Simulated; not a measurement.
Species: Ra81+. Configuration: [He] 2s2 2p3 (the NIST ground configuration).

All-electron calculation, Dirac Kohn-Sham, BLYP, spin-unpolarised, spherical densities, finite nucleus; open shells fill j = l - 1/2 first; Fermi nuclear charge, rms radius 5.7211 fm. Program: a radial shooting solver on a logarithmic mesh with Libxc functionals.

Energy parts (hartree):
| part | energy |
|---|---|
| total | -13811.4176 |
| kinetic | 17960.8289 |
| electron-nucleus | -32222.9956 |
| Hartree | 583.5424 |
| exchange-correlation | -132.7933 |

Orbitals (lengths in bohr, moments of r in powers of bohr):
[
 {"orbital": "1s1/2", "occ.": "2", "eigenvalue (hartree)": "-4171.832", "<r^2>": "0.0002951", "<r^4>": "2.450e-07", "small-component weight": "1.15e-01"},
 {"orbital": "2s1/2", "occ.": "2", "eigenvalue (hartree)": "-1018.071", "<r^2>": "0.004168", "<r^4>": "0.00003041", "small-component weight": "2.82e-02"},
 {"orbital": "2p1/2", "occ.": "2", "eigenvalue (hartree)": "-1001.987", "<r^2>": "0.002862", "<r^4>": "0.00001713", "small-component weight": "2.81e-02"},
 {"orbital": "2p3/2", "occ.": "1", "eigenvalue (hartree)": "-881.2768", "<r^2>": "0.003912", "<r^4>": "0.00002941", "small-component weight": "2.45e-02"}
]

The highest occupied level is 2p3/2 at -23981 eV. The electron density at the nucleus is 4.275e+06 e/bohr^3. The density falls to 0.001 e/bohr^3 at r = 0.25 bohr. For comparison, the ionisation energy in NIST's Atomic Spectra Database is 24160 eV (theoretical). In exact Kohn-Sham theory the highest level is minus the ionisation energy, but local and semilocal functionals leave it too shallow, through self-interaction and a potential that decays too fast; potentials with the right tail come closer.

Beside tabulated values, note that spin-unpolarised runs miss the spin-polarisation part of the exchange energy of open shells.

The run behind this took 0.03 s (wall time) on one thread (processor not recorded).
